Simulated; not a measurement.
A set of 12 reactions (redistribution), with CCSD(T)/CBS values in kJ/mol:

```tsv
reaction	ΔE
`[CH3][Ge]([F])([F])[F]` + `[CH3][In]([CH3])[C](C)(C)C` → `C[C](C)(C)[Ge]([F])([F])[F]` + `[CH3][In]([CH3])[CH3]`	-11.5
`[OH][Zr]([OH])([Cl])[Cl]` + `C#C[SiH](F)F` → `C#[C][Zr]([OH])([OH])[Cl]` + `F[SiH](F)Cl`	71.0
`B[SiH2]O` + `CO[SiH2]S` → `O[SiH2]O[SiH2]S` + `BC`	-269.7
`O[CH2][Zn][SH]` + `CSBO[SiH3]` → `C[S][Zn][SH]` + `OCBO[SiH3]`	-43.8
`[NH2][In]([NH2])[SH]` + `[Br][InH2]` → `[NH2][In]([NH2])[Br]` + `[SH][InH2]`	-4.4
`[OH][Zn][SiH3]` + `[F][Zr]([F])([Cl])[SeH]` → `[SiH3][Zn][Cl]` + `[OH][Zr]([F])([F])[SeH]`	-76.2
`B[SiH2]O` + `C[SiH]1NCS1` → `CB[SiH2]O` + `C1N[SiH2]S1`	3.6
`[OH][In]([OH])[Cl]` + `[SiH3][CH]1[O][GeH2]1` → `[OH][InH][OH]` + `[SiH3][C@H]1[O][Ge@@H]1[Cl]`	37.3
`N[Si](O)(Cl)Br` + `[NH]=[Ta]([NH2])([NH2])[Cl]` → `N[Si](N)(O)Br` + `[NH]=[Ta]([NH2])([Cl])[Cl]`	-53.7
`ClBB[SeH]` + `BBC=C` → `BBB[SeH]` + `C=CBCl`	-28.8
`[F][Sn][SH]` + `[F][GeH2][O][SiH3]` → `[F][Sn][F]` + `[SiH3][O][GeH2][SH]`	4.7
`C[Se][SiH3]` + `C[SiH2]OB(O)O` → `C[Se]B(O)O` + `C[SiH2]O[SiH3]`	29.3
```

Isolated molecules relaxed with PBE0-D4/def2-TZVP; ΔE leaves out vibrations. CBS: MP2 limit from def2 TZ/QZ plus the TZ coupled-cluster correction, frozen cores. This one scheme is used for every species. DFT in def2-TZVPP. B3LYP here is the variant with VWN-RPA as its local correlation; programs differ in this. def2 core potentials past Kr. For Br, Ge, In, Se, Sn, Ta, Zr outer-core shells are correlated without core-valence functions, which leaves a few kJ/mol of doubt a bond. Scalar relativity is left out up to krypton. One conformer a species, not always the lowest.

(1) Give the mean, mean absolute and largest difference (level minus CCSD(T)/CBS, kJ/mol) for: PBE-D4, B3LYP-D4, ωB97M-V, B2PLYP, PBE, r2SCAN, B3LYP, CCSD/def2-TZVPP, CCSD(T)/def2-TZVPP, HF/def2-QZVPP, MP2/def2-QZVPP, SCS-MP2/def2-QZVPP, MP2/CBS(def2), CCSD/CBS(def2). (Best estimate.)

The largest T1 diagnostic in the set is 0.018, for `[NH]=[Ta]([NH2])([NH2])[Cl]` (customary mark 0.02).

CCSD(T)/CBS is a level of theory with its own doubt, and the functionals carry their triple-zeta basis error, so these figures describe this set and don't rank the functionals.

Answers

(1) The calculation gave: 
```json
{"level": "PBE-D4", "mean": "2.5", "mean absolute": "7.2", "largest": "20.4"}
{"level": "B3LYP-D4", "mean": "0.1", "mean absolute": "3.0", "largest": "7.8"}
{"level": "ωB97M-V", "mean": "-1.4", "mean absolute": "2.6", "largest": "-6.4"}
{"level": "B2PLYP", "mean": "-0.1", "mean absolute": "2.7", "largest": "5.3"}
{"level": "PBE", "mean": "2.6", "mean absolute": "7.3", "largest": "24.7"}
{"level": "r2SCAN", "mean": "0.0", "mean absolute": "4.5", "largest": "10.6"}
{"level": "B3LYP", "mean": "0.4", "mean absolute": "3.8", "largest": "11.0"}
{"level": "CCSD/def2-TZVPP", "mean": "-0.2", "mean absolute": "2.1", "largest": "6.3"}
{"level": "CCSD(T)/def2-TZVPP", "mean": "0.4", "mean absolute": "2.6", "largest": "6.4"}
{"level": "HF/def2-QZVPP", "mean": "-3.1", "mean absolute": "8.4", "largest": "-30.0"}
{"level": "MP2/def2-QZVPP", "mean": "-0.9", "mean absolute": "3.4", "largest": "-13.1"}
{"level": "SCS-MP2/def2-QZVPP", "mean": "-0.7", "mean absolute": "2.1", "largest": "-5.8"}
{"level": "MP2/CBS(def2)", "mean": "-1.0", "mean absolute": "3.0", "largest": "-14.1"}
{"level": "CCSD/CBS(def2)", "mean": "-0.7", "mean absolute": "1.4", "largest": "-6.0"}
```

Wall times of runs on species here (3 to 22 atoms): PBE-D4/def2-TZVPP single point (47 runs), 0.55 to 13 s each on 2 to 4 threads, plus one NVIDIA H100 GPU for 3 of the runs; B3LYP-D4/def2-TZVPP single point (47 runs), 0.7 to 23 s each on 2 to 4 threads, plus one NVIDIA H100 GPU for 3 of the runs; wB97M-V/def2-TZVPP single point (47 runs), 1.6 to 50 s each on 2 to 4 threads, plus one NVIDIA H100 GPU for 3 of the runs; MP2/def2-QZVPP single point (34 runs), 3.8 to 55 s each on 2 to 4 threads, plus one NVIDIA H100 GPU for 7 of the runs; PBE0-D4/def2-TZVP relaxation (47 runs), 3.4 to 87 s each on 2 to 4 threads, plus one NVIDIA H100 GPU for 8 of the runs; PBE0-D4/def2-TZVP vibrational analysis (34 runs), 8 s to 6.1 min each on 2 to 4 threads, plus one NVIDIA H100 GPU for 2 of the runs. They ran on various AMD EPYC, Arm Neoverse and Intel Xeon processors (where recorded). Some hosts and some GPUs were shared, and the program was a development build.
